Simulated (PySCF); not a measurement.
C₆H₁₁N.
InChI=1S/C6H11N/c1-2-7-5-3-4-6-7/h2H,1,3-6H2

Level of theory: TDDFT CAM-B3LYP/def2-SVPD, vertical, gas phase, core orbitals frozen in the response (PySCF). Isolated species at its GFN2-xTB geometry (one conformer only).

Computed singlets with f of 0.002 or more:

```csv
state,λ (nm),f
S1,239.5,0.039
S2,213.3,0.116
S3,209.4,0.220
S4,206.5,0.031
S5,189.0,0.031
S6,183.2,0.029
```

Task: Turn these into Einstein A coefficients, radiative lifetimes, transition dipoles and integrated cross-sections.

Result: For one non-degenerate pair of states in vacuum, A = 0.6670 f ν̃² s⁻¹ with ν̃ in cm⁻¹, τ = 1/A, |μ|² = 3f / (2ΔE) in atomic units, and the integrated cross-section is ∫σ dE = 109.76 f Mb·eV.

```tsv
state	A (s⁻¹)	τ	|μ| (D)	∫σ dE (Mb·eV)
S1	4.5×10⁷	22 ns	1.41	4.3
S2	1.7×10⁸	5.9 ns	2.30	13
S3	3.3×10⁸	3 ns	3.13	24
S4	4.8×10⁷	21 ns	1.17	3.4
S5	5.7×10⁷	18 ns	1.11	3.4
S6	5.8×10⁷	17 ns	1.07	3.2
```

Leading configurations: S1 H→L (81%); S2 H→L+1 (75%); S3 H→L+3 (45%); S4 H→L+2 (45%); S5 H→L+4 (64%); S6 H→L+6 (73%) (H = HOMO, L = LUMO).

These lifetimes count emission to the ground state at the vertical energy alone; relaxation of the geometry and all other decay channels are left out.

Task: How much energy does a mole of photons resonant with S3 carry?

Result: 5.921 eV × 96.485 = 571 kJ/mol (137 kcal/mol).

Task: By what factor does the largest A in the list exceed the smallest?

Result: S3 has 7.4 times the rate of S1.

Task: Which computed singlets stay under f = 0.002?

Result: S7 (6.86 eV, f 0.0004) and S8 (7.07 eV, f 0.0017).

On an x86-64 server with one thread, on a shared host, this took 63 s.
